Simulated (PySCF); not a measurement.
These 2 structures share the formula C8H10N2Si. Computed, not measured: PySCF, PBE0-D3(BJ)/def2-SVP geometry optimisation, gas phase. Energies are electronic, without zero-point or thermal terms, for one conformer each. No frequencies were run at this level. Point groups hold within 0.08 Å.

Question: Order them by energy at this level, lowest first, and give relative energies in kcal/mol.
A. `C=C(C)C#Cc1nccn1[SiH3]`
B. `[SiH3:1][CH2:2][c:3]1[cH:4][n:5]2[cH:6][cH:7][cH:8][cH:9][c:10]2[n:11]1` with Si1–C2–C3–C4 96°

Answer: B (0.0), A (49.2).

As drawn, the lower has an Si–C bond, which the higher lacks; the higher has a C≡C bond and a C=C bond outside aromatic rings, which the lower lacks.

```tsv
SMILES	E (Eh)	E rel (kcal/mol)	dipole (D)	point group	A, B, C (MHz)
[SiH3]Cc1cn2ccccc2n1	-708.88416	0.0	3.11	C1	2846, 514.9, 473.2
C=C(C)C#Cc1nccn1[SiH3]	-708.80571	49.2	3.16	near Cs	1732, 524.9, 405.8
```

How do the relative energies change in single points at PBE0/pcSseg-1 (no added dispersion term) on the same geometries?

```csv
SMILES,PBE0-D3(BJ)/def2-SVP (kcal/mol),PBE0/pcSseg-1 (kcal/mol),shift
[SiH3]Cc1cn2ccccc2n1,0.0,0.0,0.0
C=C(C)C#Cc1nccn1[SiH3],49.2,45.2,-4.0
```

Each column counts from its own lowest isomer. The order is unchanged; the largest shift is 4.0 kcal/mol.

Wall time of the runs with 21 atoms in the input: PBE0/pcSseg-1 NMR shielding (2 runs), 49 to 60 s each; PBE0-D3(BJ)/def2-SVP geometry optimisation (2 runs), 3.1 to 3.2 min each. They ran on one thread of Arm Neoverse V2. Each time covers all that its run computed. The hosts were shared with other jobs, which can slow a run.
